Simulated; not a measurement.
Calculated with an electronic-structure code (gas phase, PBE0-D4/def2-TZVP geometries, no zero-point term in ΔE). CBS: MP2 limit from def2 TZ/QZ plus the TZ coupled-cluster correction, frozen cores. Functionals use def2-TZVPP. B3LYP here is the variant with VWN-RPA as its local correlation; programs differ in this. Each species was taken in one conformer, which may not be the lowest.

Consider the substitution at a C–O bond: `CO[SiH](N)N` + `CSCO` → `COCSC` + `N[SiH](N)O`.

`CO[SiH](N)N`:

```xyz
13

C    -1.523    0.548    1.046
O    -0.125    0.543    1.198
Si    0.917   -0.053    0.077
N     0.694    0.872   -1.347
N     0.730   -1.674   -0.420
H    -1.831    1.046    0.119
H    -1.927   -0.471    1.038
H    -1.961    1.084    1.891
H     2.220    0.030    0.778
H     0.594    1.872   -1.287
H     1.155    0.599   -2.199
H    -0.015   -1.959   -1.034
H     1.072   -2.436    0.140
```

`CSCO`:

Z-matrix (Å, degrees):
```
C
S 1 1.799
H 1 1.090 2 107.3
H 1 1.091 2 111.0 3 119.0
H 1 1.090 2 110.4 3 -118.8
C 2 1.802 1 99.5 3 172.6
O 6 1.400 2 114.6 1 -65.4
H 6 1.097 2 104.8 1 170.7
H 6 1.091 2 109.7 1 54.3
H 7 0.963 6 107.8 2 -53.8
```

`COCSC`:

```xyz
13

C     0.550   -1.733   -0.785
O     1.019   -0.682    0.024
C     0.770    0.583   -0.502
S    -0.964    1.099   -0.499
C    -1.225    1.194    1.277
H     1.030   -1.714   -1.772
H    -0.536   -1.677   -0.921
H     0.807   -2.664   -0.281
H     1.348    1.288    0.099
H     1.090    0.657   -1.550
H    -2.277    1.430    1.438
H    -0.999    0.238    1.749
H    -0.614    1.981    1.722
```

`N[SiH](N)O`:

Cartesian coordinates in Å:
```
N -0.695 -1.099 0.658
Si 0.176 -0.126 -0.451
N -0.428 1.451 -0.209
O 1.775 -0.427 -0.185
H -0.418 -2.055 0.810
H -1.693 -0.990 0.739
H 0.044 -0.398 -1.902
H -0.551 1.833 0.714
H -0.284 2.170 -0.898
H 2.074 -0.360 0.723
```

(1) Is it downhill or uphill in electronic energy at CCSD(T)/CBS, and by how much? (Best estimate.)

(2) What do these levels give: PBE-D4, B3LYP-D4, PBE0, B3LYP, HF/def2-TZVPP, SCS-MP2/def2-TZVPP, CCSD/def2-TZVPP, CCSD(T)/def2-TZVPP, HF/def2-QZVPP, MP2/def2-QZVPP, HF/CBS(def2), CCSD/CBS(def2)? (Estimate.)

Largest T1 diagnostic among the species: 0.011.

## Answers

(1) Computed: Downhill: ΔE = -3.8 kcal/mol.

(2) Computed: PBE-D4 -3.7, B3LYP-D4 -3.3, PBE0 -3.5, B3LYP -3.2, HF/def2-TZVPP -2.5, SCS-MP2/def2-TZVPP -3.9, CCSD/def2-TZVPP -3.6, CCSD(T)/def2-TZVPP -3.9, HF/def2-QZVPP -2.4, MP2/def2-QZVPP -4.3, HF/CBS(def2) -2.4, CCSD/CBS(def2) -3.5 kcal/mol.

In def2-TZVPP, CCSD(T) changes the Hartree–Fock value by −1.5 kcal/mol (the triples alone add −0.3 kcal/mol) and MP2 changes it by −1.9 kcal/mol.

Wall-clock times of runs on species here (10 to 13 atoms): PBE-D4/def2-TZVPP single point (4 runs), 2.6 to 14 s each on 2 to 4 threads, plus one NVIDIA H100 GPU for one of the runs; B3LYP-D4/def2-TZVPP single point (4 runs), 4.7 to 16 s each on 2 to 4 threads, plus one NVIDIA H100 GPU for one of the runs; PBE0-D4/def2-TZVP relaxation (4 runs), 26 to 76 s each on 2 to 4 threads, plus one NVIDIA H100 GPU for one of the runs; PBE0-D4/def2-TZVP vibrational analysis (3 runs), 2 to 3.2 min each on 2 to 4 threads. They ran on various AMD EPYC and Arm Neoverse processors (where recorded). Some hosts and some GPUs were shared, so the times are rough. The program was a development build.
